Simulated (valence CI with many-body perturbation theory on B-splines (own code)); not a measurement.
# Energy levels of Pa78+

Computed by configuration interaction combined with many-body perturbation theory (CI+MBPT): three valence electrons over a frozen Dirac-Fock core [Ne], radial functions for each j: 11 s, 11 p, 10 d, 8 f, 5 g, 2 h, with the one-electron correlation potential Σ1 (screened to all orders), the two-electron term Σ2, the three-electron term Σ3, Breit, model QED; selected single and double excitations, second order for the rest, scaled by the run's own slope (own B-spline code, finite nucleus).

No measured spectrum was set against this ion. As an estimate, large intervals hold to a few tenths of a per cent, small ones and those within an open d or f shell to about a per cent.

Levels 136 to 156 of 156, with energies above the lowest level, (3s^2 3p1/2) J=1/2. "Leading %" is the weight of the configuration and term that name the level; weights of strongly mixed levels are sums over their largest components and can fall short. In the jj column 3d3/2^4 stands for four electrons in 3d with j = 3/2.

| No. | Configuration | Term | J | E (Ry) | Leading % | Leading jj | g | Second component |
| --- | --- | --- | --- | --- | --- | --- | --- | --- |
| 136 | 3d3 | 2D | 5/2 | 335.91 | 52 | 3d3/2^2 3d5/2 (99 %) | 1.187 | 25 % 3d3 2F |
| 137 | 3d3 | 4F | 7/2 | 347.58 | 73 | 3d3/2 3d5/2^2 (100 %) | 1.127 | 26 % 3d3 2G |
| 138 | 3d3 | 4F | 9/2 | 347.99 | 47 | 3d3/2 3d5/2^2 (100 %) | 1.116 | 39 % 3d3 2H |
| 139 | 3d3 | 4P | 3/2 | 348.77 | 40 | 3d3/2 3d5/2^2 (100 %) | 1.081 | 36 % 3d3 2D |
| 140 | 3d3 | 2H | 11/2 | 348.80 | 100 | 3d3/2 3d5/2^2 (100 %) | 1.070 |  |
| 141 | 3d3 | 4P | 5/2 | 349.07 | 46 | 3d3/2 3d5/2^2 (99 %) | 1.320 | 34 % 3d3 2D |
| 142 | 3d3 | 2P | 1/2 | 349.09 | 55 | 3d3/2 3d5/2^2 (100 %) | 1.541 | 44 % 3d3 4P |
| 143 | 3d3 | 2F | 7/2 | 349.97 | 74 | 3d3/2 3d5/2^2 (100 %) | 1.065 | 24 % 3d3 2G |
| 144 | 3d3 | 2F | 5/2 | 350.14 | 48 | 3d3/2 3d5/2^2 (99 %) | 1.063 | 37 % 3d3 2D |
| 145 | 3d3 | 2D | 3/2 | 352.45 | 85 | 3d3/2 3d5/2^2 (99 %) | 0.835 | 11 % 3d3 2P |
| 146 | 3d3 | 2G | 9/2 | 363.60 | 46 | 3d5/2^3 (100 %) | 1.166 | 43 % 3d3 4F |
| 147 | 3d3 | 2P | 3/2 | 365.23 | 46 | 3d5/2^3 (99 %) | 1.161 | 36 % 3d3 2D |
| 148 | 3d3 | 2D | 5/2 | 366.28 | 57 | 3d5/2^3 (99 %) | 1.166 | 21 % 3d3 2F |
| 149 | 3s2 4s | 2S | 1/2 | 375.21 | 99 | 3s^2 4s (99 %) | 1.986 |  |
| 150 | 3s2 4p | 2P° | 1/2 | 382.96 | 99 | 3s^2 4p1/2 (99 %) | 0.657 |  |
| 151 | 3s 3p 4s | 4P° | 1/2 | 390.07 | 84 | 3s 3p1/2 4s (99 %) | 2.340 | 15 % 3s 3p 4s 2P° |
| 152 | 3s 3p 4s | 4P° | 3/2 | 391.43 | 58 | 3s 3p1/2 4s (100 %) | 1.541 | 42 % 3s 3p 4s 2P° |
| 153 | 3s 3p 4s | 2P° | 1/2 | 392.63 | 94 | 3s 3p1/2 4s (100 %) | 0.735 | 5 % 3s 3p 4s 4P° |
| 154 | 3s 3p 4p | 4D | 1/2 | 397.23 | 71 | 3s 3p1/2 4p1/2 (100 %) | 0.287 | 20 % 3s 3p 4p 2P |
| 155 | 3s 3p 4p | 4D | 3/2 | 398.61 | 39 | 3s 3p1/2 4p1/2 (100 %) | 1.096 | 35 % 3s 3p 4p 2D |
| 156 | 3s 3p 4p | 4P | 1/2 | 400.22 | 44 | 3s 3p1/2 4p1/2 (100 %) | 1.911 | 31 % 3s 3p 4p 2S |

Timing: the calculation behind this took 64 s of wall time on one thread of Arm Neoverse V1. The host was shared with other jobs.
